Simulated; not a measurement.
Problem. Numerical settings for the plutonium ion Pu63+, [Ar] 3d10 4s2 4p1. Method: Dirac Kohn-Sham, PBE, spin-unpolarised, spherical densities, finite nucleus; open shells fill j = l - 1/2 first; Fermi nuclear charge, rms radius 5.8948 fm; computed with a radial shooting solver on a logarithmic mesh with Libxc functionals. The defaults (mesh step 0.008 in ln r, mesh end at 40 bohr or more with all orbitals vanishing there, Anderson mixing 0.5 over 9 steps, a residual threshold with the energy settled to 1e-9 hartree or 1e-11 of itself, here a cap of 63 iterations) give E = -26232.543 hartree and 4p1/2 at -4556.6 eV in 14 iterations. Run on one thread of a shared host, so times are rough (Intel(R) Xeon(R) Platinum 8559C): 0.08 s of CPU time, 0.08 s wall, 14 iterations on 2189 mesh points. One setting is changed at a time: mesh step in ln r 0.05; mesh step in ln r 0.012; mesh step in ln r 0.12; residual threshold 1e-16; residual threshold 0.01; mixing 0.2; linear mixing, mixing 0.05; linear mixing, mixing 0.8; mixing history 3; iteration cap 3. Which runs fail to converge, and which converge to a wrong energy?

Solution. Not converged within the cap: mesh step in ln r 0.12; residual threshold 1e-16; linear mixing, mixing 0.05; iteration cap 3. No run marked as converged misses the energy by more than 1 mhartree.
